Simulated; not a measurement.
Correlation energies of CHBClFOS (`FC1(S)OB1Cl`) by basis set

```json
{"atom": "F1", "x (Å)": "0.508", "y (Å)": "-0.567", "z (Å)": "-1.558"}
{"atom": "C2", "x (Å)": "-0.070", "y (Å)": "-0.166", "z (Å)": "-0.409"}
{"atom": "S3", "x (Å)": "-1.321", "y (Å)": "-1.292", "z (Å)": "0.172"}
{"atom": "O4", "x (Å)": "-0.571", "y (Å)": "1.208", "z (Å)": "-0.514"}
{"atom": "B5", "x (Å)": "0.456", "y (Å)": "1.038", "z (Å)": "0.328"}
{"atom": "Cl6", "x (Å)": "1.435", "y (Å)": "1.977", "z (Å)": "1.362"}
{"atom": "H7", "x (Å)": "-0.436", "y (Å)": "-2.198", "z (Å)": "0.618"}
```

The species carries charge 0 and has multiplicity 1. Geometry: relaxed with PBE0-D4/def2-TZVP. It is one conformer, not always the lowest. Frozen core, restricted reference, the Gaussian-basis code of the program. CBS rows extrapolate triple and quadruple zeta; past MP2 they add the triple-zeta difference.

```json
{"basis": "def2-SVP", "HF (Eh)": "-1094.02534", "MP2 corr.": "-0.83775"}
{"basis": "def2-TZVPP", "HF (Eh)": "-1094.61095", "MP2 corr.": "-1.08993"}
{"basis": "def2-QZVPP", "HF (Eh)": "-1094.64513", "MP2 corr.": "-1.18400"}
```

Task: Estimate the CCSD correlation energy and the (T) correction in each basis where they were run (hartree).

Result: 
| basis | CCSD corr. | (T) |
| --- | --- | --- |
| def2-SVP | -0.87285 | -0.02601 |
| def2-TZVPP | -1.12213 | -0.04957 |
| CBS(def2) | -1.28590 | as TZ |

Wall times of runs on this molecule (7 atoms): PBE0-D4/def2-SVP single point, 4.1 s; PBE0-D4/def2-TZVPP single point, 14 s; PBE0-D4/def2-QZVPP single point, 22 s; MP2/def2-QZVPP single point, 48 s; PBE0-D4/def2-TZVP relaxation, 2.8 min; PBE0-D4/def2-TZVP vibrational analysis, 6.5 min. They ran on 4 threads (processor not recorded). The program was a development build.
